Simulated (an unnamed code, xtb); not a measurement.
## C2H3ClF2Si: 4 structures ranked

4 gas-phase structures of C2H3ClF2Si, found in a search over its isomers (lower ones may exist). Each was relaxed with GFN2-xTB; where two conformers were screened, the lower at r2SCAN-D4/def2-SVP is listed:

A. `F[SiH](F)/C=C/Cl`, a singlet
B. `F[SiH](F)/C=C\Cl`, a singlet
C. `C=C(Cl)[SiH](F)F`, a singlet
D. `C=C[Si](F)(F)Cl`, a singlet

Question: Make a reasoned guess at their ranking by r2SCAN-D4/def2-SVP single-point energy.

Answer: Calculated order at r2SCAN-D4/def2-SVP: D (0.000), A (1.531), B (1.559), C (1.613) eV. Less than 1 kcal/mol parts A and B, so the order within that pair means little.

Energies above the lowest of each column, in eV; the last columns are at B3LYP/6-31G* geometries and were run for some of them only (a dash: not run or not comparable):

| structure | GFN2-xTB | HF/STO-3G | r2SCAN-D4/def2-SVP | B3LYP/6-31G* | CCSD(T)/def2-SVP + ΔMP2/def2-TZVPP |
| --- | --- | --- | --- | --- | --- |
| D | 0.000 | 0.000 | 0.000 | 0.000 | 0.000 |
| A | 0.582 | 1.617 | 1.531 | 1.534 | 1.602 |
| B | 0.589 | 1.643 | 1.559 | 1.603 | 1.649 |
| C | 0.678 | 1.604 | 1.613 | – | – |

Every level run on D puts it lowest or level with the lowest. Flexible structures stand in one conformer each, not always the lowest. Frequencies (B3LYP/6-31G*) were run for A, B, D alone. ΔMP2 is the change of the MP2 energy from the smaller to the larger basis.

Over these structures GFN2-xTB departs from r2SCAN-D4/def2-SVP by 0.357 eV on average once a common shift is removed. The r2SCAN-D4/def2-SVP energy: about 1 s on a shared host (unnamed code, xtb 6.7.1 (Pople sets with spherical d functions)).

Hardware for the timed runs behind this: 2 threads of Intel Xeon 6975P-C (Granite Rapids). The machines were shared with other jobs. The unnamed code was a development build.
